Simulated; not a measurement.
Values are calculated unless marked as measured or tabulated.
All-electron atom: Rg in [Rn] 5f14 6d10 7s1 (a chosen configuration; the ground configuration is not known).

Level of theory: Dirac Kohn-Sham, PBEsol, spin-unpolarised, spherical densities, finite nucleus; Fermi nuclear charge, rms radius 6.05 fm (estimated from 0.836 A^(1/3) + 0.57 fm) (a radial shooting solver on a logarithmic mesh with Libxc functionals).

Energy parts (hartree):
part                        energy
total                  -46186.9520
kinetic                 65230.0907
electron-nucleus      -127285.3015
Hartree                 16548.0932
exchange-correlation     -679.8344

Orbitals (lengths in bohr, moments of r in powers of bohr; <r^-3> diverges for s and p1/2; r(90%) holds 90 % of the orbital's charge):
| orbital | occ. | eigenvalue (hartree) | <r^-3> | <r^2> | r(90%) | small-component weight |
|---|---|---|---|---|---|---|
| 1s1/2 | 2 | -6859.452 | - | 0.0001457 | 0.0190 | 2.01e-01 |
| 2s1/2 | 2 | -1387.056 | - | 0.002071 | 0.0663 | 4.95e-02 |
| 2p1/2 | 2 | -1351.871 | - | 0.001336 | 0.0559 | 5.02e-02 |
| 2p3/2 | 4 | -973.5939 | 71540 | 0.002485 | 0.0735 | 3.81e-02 |
| 3s1/2 | 2 | -370.3034 | - | 0.01367 | 0.162 | 1.74e-02 |
| 3p1/2 | 2 | -352.8625 | - | 0.01193 | 0.154 | 1.75e-02 |
| 3p3/2 | 4 | -261.6406 | 19360 | 0.01790 | 0.186 | 1.39e-02 |
| 3d3/2 | 4 | -233.9865 | 3506 | 0.01311 | 0.165 | 1.38e-02 |
| 3d5/2 | 6 | -218.2067 | 2351 | 0.01463 | 0.173 | 1.30e-02 |
| 4s1/2 | 2 | -104.8901 | - | 0.06157 | 0.334 | 6.76e-03 |
| 4p1/2 | 2 | -96.33535 | - | 0.05971 | 0.332 | 6.69e-03 |
| 4p3/2 | 4 | -70.45641 | 5647 | 0.08388 | 0.392 | 5.30e-03 |
| 4d3/2 | 4 | -57.05736 | 999.2 | 0.07974 | 0.388 | 5.07e-03 |
| 4d5/2 | 6 | -52.83436 | 645.9 | 0.08665 | 0.404 | 4.78e-03 |
| 4f5/2 | 6 | -35.23311 | 175.2 | 0.07448 | 0.387 | 4.43e-03 |
| 4f7/2 | 8 | -33.99587 | 158.9 | 0.07752 | 0.394 | 4.31e-03 |
| 5s1/2 | 2 | -26.71264 | - | 0.2392 | 0.651 | 2.54e-03 |
| 5p1/2 | 2 | -22.90214 | - | 0.2483 | 0.667 | 2.44e-03 |
| 5p3/2 | 4 | -15.54805 | 1596 | 0.3461 | 0.786 | 1.87e-03 |
| 5d3/2 | 4 | -9.97793 | 253.9 | 0.3930 | 0.849 | 1.63e-03 |
| 5d5/2 | 6 | -8.93117 | 160.5 | 0.4282 | 0.886 | 1.52e-03 |
| 6s1/2 | 2 | -4.58786 | - | 1.015 | 1.34 | 7.36e-04 |
| 6p1/2 | 2 | -3.24149 | - | 1.171 | 1.45 | 6.40e-04 |
| 5f5/2 | 6 | -2.40647 | 31.45 | 0.6104 | 1.09 | 1.08e-03 |
| 5f7/2 | 8 | -2.19232 | 27.95 | 0.6414 | 1.12 | 1.04e-03 |
| 6p3/2 | 4 | -1.77102 | 294.4 | 1.801 | 1.82 | 4.22e-04 |
| 7s1/2 | 1 | -0.30999 | - | 7.512 | 3.79 | 9.55e-05 |
| 6d3/2 | 4 | -0.30166 | 26.08 | 3.642 | 2.70 | 2.19e-04 |
| 6d5/2 | 6 | -0.20121 | 14.54 | 4.493 | 3.03 | 1.81e-04 |
| 7p1/2 | 0 | -0.08632 | - | 14.64 | 5.49 | 4.79e-05 |

The highest occupied level is 6d5/2 at -5.475 eV. Summed over all electrons, <r^2> = 78.67 bohr^2, which gives a Langevin (diamagnetic) susceptibility term of -62.3 x 10^-6 cm^3/mol. The electron density at the nucleus is 3.194e+07 e/bohr^3. The density falls to 0.001 e/bohr^3 at r = 4.36 bohr.

The run behind this took 0.31 s on one thread (processor not recorded).
